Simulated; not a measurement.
The nobelium ion No78+, 24 electrons, occupied as [Ar] 3d6. Calculated with a radial shooting solver on a logarithmic mesh with Libxc functionals: scalar-relativistic Kohn-Sham, exchange-only LDA, spin-polarised, spherical densities, point nucleus; open shells are filled with parallel spins first (spin-orbit coupling, left out, can overturn this in heavy ions).

Radial electron density D(r) = 4 pi r^2 rho(r):

| r (bohr) | D(r) (e/bohr) | spin D(r) |
|---|---|---|
| 0.0007009 | 26.10 | -0.00103 |
| 0.0008839 | 34.22 | -0.00134 |
| 0.001115 | 44.41 | -0.00172 |
| 0.001406 | 56.91 | -0.00217 |
| 0.001773 | 71.75 | -0.00268 |
| 0.002236 | 88.64 | -0.00322 |
| 0.00282 | 106.8 | -0.00374 |
| 0.003556 | 124.6 | -0.00416 |
| 0.004485 | 139.9 | -0.00429 |
| 0.005656 | 149.9 | -0.00379 |
| 0.007132 | 152.2 | -0.00160 |
| 0.008995 | 146.6 | 0.00557 |
| 0.01134 | 136.4 | 0.0284 |
| 0.01431 | 129.4 | 0.0988 |
| 0.01804 | 134.8 | 0.305 |
| 0.02275 | 156.2 | 0.869 |
| 0.02869 | 183.8 | 2.27 |
| 0.03618 | 195.5 | 5.36 |
| 0.04563 | 175.6 | 11.2 |
| 0.05755 | 138.2 | 20.4 |
| 0.07258 | 119.9 | 30.9 |
| 0.09153 | 131.6 | 37.5 |
| 0.1154 | 134.7 | 34.5 |
| 0.1456 | 96.23 | 22.4 |
| 0.1836 | 41.78 | 9.43 |
| 0.2315 | 9.885 | 2.30 |
| 0.292 | 1.118 | 0.281 |
| 0.3682 | 0.05102 | 0.0144 |
| 0.4643 | 0.0007580 | 0.000247 |

D(r) has 3 maxima, at r = 0.00680, 0.0353, 0.106 bohr, and minima at 0.0149, 0.0726 bohr, inside which lie 1.84, 10.91 electrons.

Run time: the run behind this took 0.17 s on one thread (processor not recorded).
